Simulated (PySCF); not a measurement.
C2H4Cl (SMILES C[CH-]Cl), charge -1, singlet, geometry from GFN2-xTB; DF-MP2/def2-SVP in PySCF.

A correct input:

Here is a job for PySCF.
```python
from pyscf import gto, scf, mp

mol = gto.M(
    atom='''
C    -0.04236295    0.94301768    0.11643630
C     1.46068694    0.70302549   -0.00366344
Cl   -0.80766603   -0.77835367    0.01458756
H    -0.36931829    1.35703846   -0.87902207
H     1.94738318    1.68689299   -0.01568052
H     1.83394692    0.15833098    0.87083844
H     1.80836665    0.15349103   -0.90076143
''',
    basis='def2-svp',
    charge=-1,
    verbose=4,
)

mf = scf.RHF(mol)
mf = mf.density_fit(auxbasis='def2-universal-jkfit')
mf.kernel()

pt = mp.MP2(mf, frozen=7)
pt.kernel()
print('E(MP2) = %.10f' % pt.e_tot)
```

It converges to -537.69452 Eh.

Edit:
```diff
-pt = mp.MP2(mf, frozen=7)
+pt = mf.MP2(frozen=7)
 pt.kernel()
```

Q: What does the program do after this edit?

A: frozen was passed through mf.MP2(...) on a density-fitted mean field. The run ends without an error, but with the wrong result: -537.70904 Eh against -537.69452 Eh for the correct input (-9.11 kcal/mol). Signs: MP2 correlation energy -0.4364 Eh in place of -0.4219 Eh.

Edit:
```diff
-pt = mp.MP2(mf, frozen=7)
+pt = mp.MP2(mf, frozen=[1, 2, 3, 4, 5, 6, 7])
 pt.kernel()
```

Q: What does the program do after this edit?

A: The frozen orbitals were listed from 1, but PySCF counts from 0. The run ends without an error, but with the wrong result: -537.65418 Eh against -537.69452 Eh for the correct input (25.31 kcal/mol). Signs: MP2 correlation energy -0.3816 Eh in place of -0.4219 Eh.

Edit:
```diff
-pt = mp.MP2(mf, frozen=7)
-pt.kernel()
+pt = mp.MP2(mf)
+pt.kernel(7)
 print('E(MP2) = %.10f' % pt.e_tot)
```

Q: What happens when this is run?

A: The core count was passed to kernel() in place of the constructor. The run ends without an error, but with the wrong result: -537.70904 Eh against -537.69452 Eh for the correct input (-9.11 kcal/mol). Signs: MP2 correlation energy -0.4364 Eh in place of -0.4219 Eh.

Edit:
```diff
-pt = mp.MP2(mf, frozen=7)
+pt = mp.MP2(mf)
 pt.kernel()
```

Q: What happens when this is run?

A: frozen was left out, so core electrons are correlated in a valence basis. The run ends without an error, but with the wrong result: -537.70904 Eh against -537.69452 Eh for the correct input (-9.11 kcal/mol). Signs: MP2 correlation energy -0.4364 Eh in place of -0.4219 Eh.
